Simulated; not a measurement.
Ge2C5. The state is a singlet with charge 0. Geometry r2SCAN-D4/def2-SVP.

```xyz
7

Ge    1.022   -0.300    1.636
Ge   -1.048   -0.332   -2.355
C    -0.636    0.447   -0.739
C     0.915   -1.567    0.062
C     0.121   -0.810   -0.643
C    -0.410    1.136    0.434
C     0.037    1.426    1.604
```

B3LYP takes the VWN-RPA correlation. The restricted singlet is unstable towards broken spin symmetry in Hartree–Fock (as tested in another run); at PBE-D4/def2-TZVP, r2SCAN-D4/def2-TZVP, B3LYP-D4/def2-TZVP, PBE0-D4/def2-TZVP and others this wasn't settled. Another isomer (singlet) lies 0.40 eV lower at PBE0-D4/def2-TZVP; other spin states weren't run for this one.

(1) Estimate the orbital energies around the gap (eV) with PBE-D4/def2-TZVP, r2SCAN-D4/def2-TZVP, B3LYP-D4/def2-TZVP, PBE0-D4/def2-TZVP, ωB97M-V/def2-TZVP.

## Answers

(1) 
```json
{"orbital": "HOMO−9", "PBE-D4/def2-TZVP": "-12.64", "r2SCAN-D4/def2-TZVP": "-13.12", "B3LYP-D4/def2-TZVP": "-13.91", "PBE0-D4/def2-TZVP": "-14.24", "ωB97M-V/def2-TZVP": "-16.80"}
{"orbital": "HOMO−8", "PBE-D4/def2-TZVP": "-11.69", "r2SCAN-D4/def2-TZVP": "-12.20", "B3LYP-D4/def2-TZVP": "-12.93", "PBE0-D4/def2-TZVP": "-13.24", "ωB97M-V/def2-TZVP": "-15.72"}
{"orbital": "HOMO−7", "PBE-D4/def2-TZVP": "-9.76", "r2SCAN-D4/def2-TZVP": "-10.17", "B3LYP-D4/def2-TZVP": "-10.80", "PBE0-D4/def2-TZVP": "-11.17", "ωB97M-V/def2-TZVP": "-13.65"}
{"orbital": "HOMO−6", "PBE-D4/def2-TZVP": "-9.19", "r2SCAN-D4/def2-TZVP": "-9.59", "B3LYP-D4/def2-TZVP": "-10.25", "PBE0-D4/def2-TZVP": "-10.56", "ωB97M-V/def2-TZVP": "-12.80"}
{"orbital": "HOMO−5", "PBE-D4/def2-TZVP": "-8.62", "r2SCAN-D4/def2-TZVP": "-9.00", "B3LYP-D4/def2-TZVP": "-9.61", "PBE0-D4/def2-TZVP": "-9.86", "ωB97M-V/def2-TZVP": "-12.17"}
{"orbital": "HOMO−4", "PBE-D4/def2-TZVP": "-7.55", "r2SCAN-D4/def2-TZVP": "-7.88", "B3LYP-D4/def2-TZVP": "-8.44", "PBE0-D4/def2-TZVP": "-8.68", "ωB97M-V/def2-TZVP": "-10.81"}
{"orbital": "HOMO−3", "PBE-D4/def2-TZVP": "-7.37", "r2SCAN-D4/def2-TZVP": "-7.64", "B3LYP-D4/def2-TZVP": "-8.17", "PBE0-D4/def2-TZVP": "-8.45", "ωB97M-V/def2-TZVP": "-10.56"}
{"orbital": "HOMO−2", "PBE-D4/def2-TZVP": "-6.74", "r2SCAN-D4/def2-TZVP": "-7.04", "B3LYP-D4/def2-TZVP": "-7.65", "PBE0-D4/def2-TZVP": "-7.89", "ωB97M-V/def2-TZVP": "-9.98"}
{"orbital": "HOMO−1", "PBE-D4/def2-TZVP": "-6.17", "r2SCAN-D4/def2-TZVP": "-6.47", "B3LYP-D4/def2-TZVP": "-7.08", "PBE0-D4/def2-TZVP": "-7.26", "ωB97M-V/def2-TZVP": "-9.19"}
{"orbital": "HOMO", "PBE-D4/def2-TZVP": "-5.96", "r2SCAN-D4/def2-TZVP": "-6.17", "B3LYP-D4/def2-TZVP": "-6.55", "PBE0-D4/def2-TZVP": "-6.75", "ωB97M-V/def2-TZVP": "-8.53"}
{"orbital": "LUMO", "PBE-D4/def2-TZVP": "-4.13", "r2SCAN-D4/def2-TZVP": "-4.15", "B3LYP-D4/def2-TZVP": "-3.62", "PBE0-D4/def2-TZVP": "-3.50", "ωB97M-V/def2-TZVP": "-1.67"}
{"orbital": "LUMO+1", "PBE-D4/def2-TZVP": "-3.66", "r2SCAN-D4/def2-TZVP": "-3.66", "B3LYP-D4/def2-TZVP": "-3.16", "PBE0-D4/def2-TZVP": "-3.00", "ωB97M-V/def2-TZVP": "-1.23"}
{"orbital": "LUMO+2", "PBE-D4/def2-TZVP": "-2.50", "r2SCAN-D4/def2-TZVP": "-2.43", "B3LYP-D4/def2-TZVP": "-1.87", "PBE0-D4/def2-TZVP": "-1.70", "ωB97M-V/def2-TZVP": "0.29"}
{"orbital": "LUMO+3", "PBE-D4/def2-TZVP": "-1.56", "r2SCAN-D4/def2-TZVP": "-1.39", "B3LYP-D4/def2-TZVP": "-0.87", "PBE0-D4/def2-TZVP": "-0.66", "ωB97M-V/def2-TZVP": "1.34"}
{"orbital": "LUMO+4", "PBE-D4/def2-TZVP": "-1.30", "r2SCAN-D4/def2-TZVP": "-1.09", "B3LYP-D4/def2-TZVP": "-0.69", "PBE0-D4/def2-TZVP": "-0.46", "ωB97M-V/def2-TZVP": "1.46"}
{"orbital": "LUMO+5", "PBE-D4/def2-TZVP": "-0.64", "r2SCAN-D4/def2-TZVP": "-0.43", "B3LYP-D4/def2-TZVP": "0.16", "PBE0-D4/def2-TZVP": "0.35", "ωB97M-V/def2-TZVP": "2.47"}
```

Wall-clock times with 7 atoms in the input: PBE-D4/def2-TZVP single point, 3.8 s; B3LYP-D4/def2-TZVP single point, 6 s; PBE0-D4/def2-TZVP single point, 7.5 s; r2SCAN-D4/def2-TZVP single point, 7.5 s; wB97M-V/def2-TZVP single point, 16 s. They ran on 4 threads of Arm Neoverse V1. Launch command: `dft run in.yaml --threads 4 --pin off --events-out ev --progress --plain --max-ram 4787MiB`. Each time covers all that its run computed. The hosts were shared, and the program was a development build.
